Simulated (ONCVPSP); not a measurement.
# Configuration tests for astatine (At) (ONCV)

astatine, optimised norm-conserving Vanderbilt (ONCV), made with ONCVPSP 4.0.1 (PBE, scalar-relativistic). Core [Kr] 4d10 4f14, reference 5s2 5p6 5d10 6s1.5 6p5.5. Waves: 5s+6s: rc 1.20 bohr, ncon 3, nbas 6, qcut 11 1/bohr, 2 projectors; 5p+6p: rc 1.40 bohr, ncon 5, nbas 10, qcut 12.5 1/bohr, 2 projectors; 5d: rc 2.24 bohr, ncon 4, nbas 9, qcut 12 1/bohr, 2 projectors, debl 2.8 Ha. Local part: polynomial inside 1.05 bohr (lpopt 5, dvloc0 0 Ha). Core correction: Teter function, fcfact 4.75, rcfact 1.2.

Energies are relative to the spin-unpolarised reference configuration 5s2 5p6 5d10 6s1.5 6p5.5; without spin polarisation the order of configurations can differ from experiment.

| valence configuration | charge | ΔE all-electron (eV) | error AE − PS (meV) |
| --- | --- | --- | --- |
| 5s2 5p6 5d10 6s2 6p5 | 0 | -6.393 | +1.7 |
| 5s2 5p6 5d10 6s2 6p3 | +2 | 22.795 | -11 |

(1) What are ΔE and the potential's error for 5s2 5p6 5d10 6s2 6p4?

(2) What are ΔE and the potential's error for 5s2 5p6 5d9 6s2 6p5?

Levels in the configuration 5s2 5p6 5d10 6s2 6p5:

| level | all-electron (eV) | pseudo (eV) |
| --- | --- | --- |
| 5s | -186.525 | -186.538 |
| 5p | -116.829 | -116.842 |
| 5d | -39.624 | -39.626 |
| 6s | -19.374 | -19.376 |
| 6p | -6.667 | -6.666 |

## Answers

(1) ΔE = 4.092 eV all-electron; the error (AE − PS) is -2.4 meV.

(2) ΔE = 39.976 eV all-electron; the error (AE − PS) is -737 meV.

Run time: the ONCVPSP run behind this took 4.8 s on one thread (processor not recorded).
